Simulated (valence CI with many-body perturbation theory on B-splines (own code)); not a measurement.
Values are calculated unless marked as measured or tabulated.
# Level structure of Rg80+

Method: valence CI with perturbative core correlation (CI+MBPT): three valence electrons over a frozen Dirac-Fock core [Ar] 3d10, radial functions for each j: 11 s, 11 p, 10 d, 8 f, 5 g, 2 h, with the one-electron correlation potential Σ1, the two-electron term Σ2, the three-electron term Σ3, Breit, model QED; selected CI, second order for the rest, scaled by the run's own slope (own B-spline code, finite nucleus).

No measured spectrum was set against this ion. As an estimate, large intervals hold to a few tenths of a per cent, small ones and those within an open d or f shell to about a per cent. The list stops below the first excitations out of the core. The start configuration was taken from a lighter ion of the sequence.

Levels 91 to 135 of 154, with energies above the lowest level, (4s^2 4p1/2) J=1/2. "Leading %" is the weight of the configuration and term that name the level; weights of strongly mixed levels are sums over their largest components and can fall short. In the jj column 3d3/2^4 stands for four electrons in 3d with j = 3/2.

```tsv
No.	Configuration	Term	J	E (eV)	Leading %	g	Leading jj
91	4s 4p 4f	4F	9/2	2837.8	49	1.221	4s 4p3/2 4f7/2 (86 %)
92	4s 4p 4f	2F	7/2	2837.9	32	1.201	4s 4p3/2 4f7/2 (90 %)
93	4p 4d2	2D°	3/2	2840.5	43	0.798	4p1/2 4d3/2^2 (99 %)
94	4s 4p 4f	2F	5/2	2845.6	41	1.074	4s 4p3/2 4f7/2 (93 %)
95	4s 4p 4f	2D	3/2	2855.9	79	0.845	4s 4p3/2 4f7/2 (94 %)
96	4s 4p 4f	2F	7/2	2864.4	60	1.098	4s 4p3/2 4f7/2 (94 %)
97	4s 4p 4f	2G	9/2	2864.9	77	1.123	4s 4p3/2 4f7/2 (98 %)
98	4s 4p 4f	2D	5/2	2870.6	72	1.165	4s 4p3/2 4f7/2 (98 %)
99	4s2 5s	2S	1/2	2928.8	99	1.990	4s^2 5s (99 %)
100	4s 4d2	4F	9/2	2947.1	71	1.259	4s 4d5/2^2 (96 %)
101	4s 4d2	2D	5/2	2956.2	50	1.325	4s 4d5/2^2 (98 %)
102	4s 4d2	2F	7/2	2968.2	62	1.092	4s 4d5/2^2 (95 %)
103	4s 4d2	2P	3/2	2968.2	44	1.058	4s 4d5/2^2 (97 %)
104	4p 4d2	4G°	7/2	2971.7	42	1.000	4p1/2 4d3/2 4d5/2 (84 %)
105	4p 4d2	2H°	9/2	2973.6	41	0.986	4p1/2 4d3/2 4d5/2 (70 %)
106	4p 4d2	2D°	5/2	2975.1	21	1.027	4p1/2 4d3/2 4d5/2 (88 %)
107	4s 4d2	2S	1/2	2976.4	62	1.910	4s 4d5/2^2 (98 %)
108	4p 4d2	4D°	3/2	2980.7	38	1.122	4p1/2 4d3/2 4d5/2 (94 %)
109	4p 4d2	4P°	1/2	2984.1	50	1.769	4p1/2 4d3/2 4d5/2 (100 %)
110	4p2 4f	2G°	7/2	2996.2	41	1.009	4p1/2 4p3/2 4f5/2 (68 %)
111	4p2 4f	4G°	7/2	2997.4	34	0.990	4p1/2 4p3/2 4f5/2 (64 %)
112	4p2 4f	2F°	5/2	2999.3	32	0.995	4p1/2 4p3/2 4f5/2 (57 %)
113	4p2 4f	4G°	5/2	2999.9	37	0.944	4p1/2 4p3/2 4f5/2 (82 %)
114	4p2 4f	4F°	3/2	3002.2	69	0.572	4p1/2 4p3/2 4f5/2 (95 %)
115	4p2 4f	2D°	3/2	3011.0	34	1.035	4p1/2 4p3/2 4f5/2 (59 %)
116	4p2 4f	2H°	9/2	3013.9	37	1.007	4p1/2 4p3/2 4f5/2 (66 %)
117	4p2 4f	2F°	5/2	3015.8	24	1.073	4p1/2 4d3/2 4d5/2 (51 %)
118	4p2 4f	2P°	1/2	3017.7	63	0.433	4p1/2 4p3/2 4f5/2 (96 %)
119	4p 4d2	2P°	3/2	3017.9	17	1.210	4p1/2 4d3/2 4d5/2 (61 %)
120	4p 4d2	2F°	7/2	3028.7	18	1.117	4p1/2 4p3/2 4f5/2 (45 %)
121	4s2 5p	2P°	1/2	3034.7	99	0.659	4s^2 5p1/2 (99 %)
122	4p2 4f	4F°	9/2	3053.5	51	1.233	4p1/2 4p3/2 4f7/2 (99 %)
123	4p2 4f	2D°	5/2	3055.9	54	1.206	4p1/2 4p3/2 4f7/2 (97 %)
124	4p2 4f	4D°	7/2	3057.2	42	1.174	4p1/2 4p3/2 4f7/2 (87 %)
125	4p2 4f	2H°	11/2	3057.9	64	1.137	4p1/2 4p3/2 4f7/2 (96 %)
126	4p2 4f	2F°	7/2	3058.1	63	1.090	4p1/2 4p3/2 4f7/2 (95 %)
127	4p2 4f	2G°	9/2	3059.9	67	1.099	4p1/2 4p3/2 4f7/2 (90 %)
128	4s 4d 4f	4H°	7/2	3069.9	85	0.692	4s 4d3/2 4f5/2 (99 %)
129	4p2 4f	2P°	3/2	3070.4	52	1.117	4p1/2 4p3/2 4f7/2 (94 %)
130	4p2 4f	2F°	5/2	3071.6	51	0.967	4p1/2 4p3/2 4f7/2 (95 %)
131	4s 4d 4f	4F°	3/2	3081.3	59	0.593	4s 4d3/2 4f5/2 (96 %)
132	4s 4d 4f	4H°	9/2	3082.3	43	0.964	4s 4d3/2 4f5/2 (94 %)
133	4s 4d 4f	4F°	5/2	3084.5	32	0.993	4s 4d3/2 4f5/2 (96 %)
134	4s 4d 4f	4G°	5/2	3094.7	59	0.726	4s 4d3/2 4f5/2 (97 %)
135	4s 4d 4f	4G°	7/2	3099.6	38	0.998	4s 4d3/2 4f5/2 (94 %)
```

Where two levels of one J and parity lie close, their mixing, g and order are uncertain.

Cost: the calculation behind this took 70 s of wall time on one thread of Intel Xeon 6975P-C (Granite Rapids). The host was shared with other jobs, which can slow a run.
